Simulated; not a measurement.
Task: Species: Fm VIII. Configuration: [Rn] 5f7. Method: scalar-relativistic Kohn-Sham, BLYP, spin-polarised, spherical densities, finite nucleus; open shells are filled with parallel spins first (spin-orbit coupling, left out, can overturn this in heavy ions); Fermi nuclear charge, rms radius 5.89 fm (estimated from 0.836 A^(1/3) + 0.57 fm); computed with a radial shooting solver on a logarithmic mesh with Libxc functionals. Some entries of the table are withheld. Estimate them.

orbital  occ.  eigenvalue (hartree)  <r> (bohr)  <r^2> (bohr^2)
1s down     1             -5243.447     0.01200       0.0002050
1s up       1             -5243.447     0.01200       0.0002050
2s up       1             -1016.604     0.05032        0.003026
2s down     1             -1016.603     0.05032        0.003026
2p up       3             -818.0874     0.04811        0.002844
2p down     3             -818.0856     0.04811        0.002844
3s up       1             -266.4556      0.1301         0.01943
3s down     1             -266.4093      0.1301         0.01943
3p up       3             -212.3817      0.1364         0.02161
3p down     3             -212.3324      0.1364         0.02161
3d up       5             -171.3232      0.1247         0.01815
3d down     5             -171.2840      0.1246         0.01814
4s up       1             -74.06984      0.2794         0.08805
4s down     1             -74.04050      0.2794         0.08806
4p up       3             -56.45928      0.3047          0.1054
4p down     3             -56.43490      0.3047          0.1053
4d up       5             -40.82099      0.3148          0.1139
4d down     5             -40.79344      0.3148          0.1138
4f up       7             -25.01997      0.3045          0.1076
4f down     7             -24.97588      0.3044          0.1075
5s up       1             -20.20519      0.5658          0.3577
5s down     1             -20.06646      0.5643          0.3559
5p up       3             -14.53453      0.6400          0.4592
5p down     3             -14.36116      0.6383          0.4570
5d up       5              -9.12659         (1)          0.6054
5d down     5              -8.93262         (2)          0.6043
6s up       1              -5.86682       1.168           1.516
6s down     1              -5.71976       1.179           1.544
6p up       3              -4.29908       1.387           2.140
6p down     3              -4.19539       1.405           2.195
5f up       7              -4.06160      0.9370             (3)
5f down     0              -3.87458      0.9477             (4)

Result: 
(1) 5d up <r> (bohr): 0.7314
(2) 5d down <r> (bohr): 0.7304
(3) 5f up <r^2> (bohr^2): 1.021
(4) 5f down <r^2> (bohr^2): 1.049

Run time: the calculation behind this took 0.43 s of wall time on one thread (processor not recorded).
